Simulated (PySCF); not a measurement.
Compound: C₈H₂₁ClSSi₂.
SMILES: `CC(C)(C)S[Si](C)(C)[Si](C)(C)Cl`

Torsions of this conformer, `[CH3:1][C:2]([CH3:3])([CH3:4])[S:5][Si:6]([CH3:7])([CH3:8])[Si:9]([CH3:10])([CH3:11])[Cl:12]`: C1–C2–S5–Si6 -163°, C2–S5–Si6–C7 -52°, S5–Si6–Si9–C10 -66°.

The closed-shell ground state was solved at several levels (PySCF, density fitting, gas phase, non-relativistic). The structure is a single PBE0-D3(BJ)/def2-SVP conformer in the gas phase; no vibrational or solvent corrections.

```
         level  basis functions  HOMO (eV)  LUMO (eV)  gap (eV)  dipole (D)
 PBE0/pcSseg-1              337      -6.73      -0.07      6.66        2.66
B97-2/pcSseg-1              337      -6.48      -0.06      6.42        2.67
```

(1) What might CAM-B3LYP/def2-SVPD (430 basis functions) give for the same quantities?

(2) Over all these levels, which gives the widest orbital gap and which the narrowest?

(3) How far do the dipole and the HOMO energy spread over the levels?

Results:

(1) HOMO -7.99 eV, LUMO 0.83 eV, gap 8.82 eV, dipole 2.59 D.

(2) CAM-B3LYP/def2-SVPD (range-separated hybrid) has the widest, 8.82 eV, and B97-2/pcSseg-1 (global hybrid, 21 % exact exchange) the narrowest, 6.42 eV. Functional and basis both differ between the two, so the spread mixes both effects.

(3) The dipole runs from 2.59 to 2.67 D (mean 2.64 D) and the HOMO from -7.99 to -6.48 eV.

Wall-clock times with 33 atoms in the input: B97-2/pcSseg-1 NMR shielding, 2.7 min; PBE0/pcSseg-1 NMR shielding, 3.2 min; TDDFT CAM-B3LYP/def2-SVPD, 6.6 min. They ran on 2 threads of AMD EPYC. The times give a sense of scale, and aren't a controlled comparison. The hosts were shared, so the times are rough.
